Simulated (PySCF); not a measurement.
$^{29}$Si chemical shifts

Theoretical values (PySCF 2.14.0 with density-fitted response routines): shielding tensors at PBE0/pcSseg-1 (GIAO), GFN2-xTB structure. Non-relativistic Hamiltonian, one computed conformer, rapidly exchanging positions averaged, isolated molecule.

Shieldings were converted by a linear fit to measured shifts: $^{29}$Si (scatter 8.9 ppm rms, 25.8 ppm with the 6 outliers that the fit left out vs TMS, solution or neat liquid). Occasional misses reach two or three times the rms, and more in compound classes unlike the fitted ones.

Problem. Give the $^{29}$Si shifts of `[SiH3]/C=C/[SiH2]CCl`.

Solution. 
| compound | environment | δ (ppm) |
| --- | --- | --- |
| [SiH3:1]/[CH:2]=[CH:3]/[SiH2:4][CH2:5][Cl:6] | Si4: silicon bonded to 2 C, 2 H | -48.0 |
| [SiH3:1]/[CH:2]=[CH:3]/[SiH2:4][CH2:5][Cl:6] | Si1: silicon bonded to C, 3 H | -65.2 |

Problem. Order these by $^{29}$Si shift, lowest first.
A. [O+]#[Si-]
B. CSS/C=C/[SiH2]C#N
C. CC#C[C@](C)([SiH3])C(=S)CF

Solution. B (-72.5 ppm, silicon bonded to 2 C, 2 H), C (-27.6 ppm, silicon bonded to C, 3 H), A (89.7 ppm, silicon bonded to O).

Cost: 4 timed runs behind this (PBE0/pcSseg-1 NMR shielding; inputs of 2 to 21 atoms) needed 1.5 to 82 s of wall time each, on one thread of Arm Neoverse V1 or Intel Xeon at 2.5 GHz (where recorded). Some hosts were shared with other jobs.
